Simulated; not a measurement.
Ideal-gas functions of BrClFHOSi (`O[Si](F)(Cl)Br`) at 400 K and 1 bar, from a frequency run at PBE0-D4/def2-TZVP.

Molar mass 179.45 g/mol, point group C1 (symmetry number 1), electronic degeneracy 1, moments of inertia 179.707, 400.646, 454.225 u Å². Harmonic wavenumbers (cm⁻¹, unscaled): 120, 147, 217, 262, 262, 310, 452, 588, 811, 903, 1001, 3911.

Use S(trans) = R[1.5 ln M + 2.5 ln T − 1.1517]; rotational temperatures θ = 24.2544 K / I; S(rot) = R[ln(√π/σ · √(T³/θAθBθC)) + 1.5]; for each mode x = 1.438777 ν̃/T, S = R[x/(eˣ − 1) − ln(1 − e⁻ˣ)] and H = RT x/(eˣ − 1); 1 cm⁻¹ = 0.0119627 kJ/mol; R = 8.31446 J/(mol·K).

Question: By hand: the entropy, in J/(mol·K).

Answer: Translation 179.7. Rotation: θ = 0.135, 0.0605, 0.0534 K, giving 124.1. Vibration, mode by mode: 15.36, 13.71, 10.58, 9.11, 9.11, 7.83, 5.13, 3.48, 1.85, 1.42, 1.07, 0.00, in all 78.7. Electronic 0.0. Sum 382.5 J/(mol·K).

Question: By hand: H − E and G − E in kJ/mol, counted from the electronic energy.

Answer: Zero-point energy ½ × 8984 × 0.0119627 = 53.7; thermal vibration 16.8; translation, rotation and pV give 4 RT = 13.3. H − E = 83.8 kJ/mol, and G − E = 83.8 − 400 × 382.5/1000 = -69.2 kJ/mol.

Vibration gives 21 % of the entropy, 29.1 J/(mol·K) of it from the modes under 150 cm⁻¹: soft modes count most, and the harmonic formula is weakest for them. The sum counts one conformer and one mirror image; others add a mixing term.

Wall-clock times of runs on this molecule (6 atoms): PBE0-D4/def2-TZVP relaxation, 44 s; PBE0-D4/def2-TZVP vibrational analysis, 1.8 min. They ran on 4 threads (processor not recorded). The program was a development build.
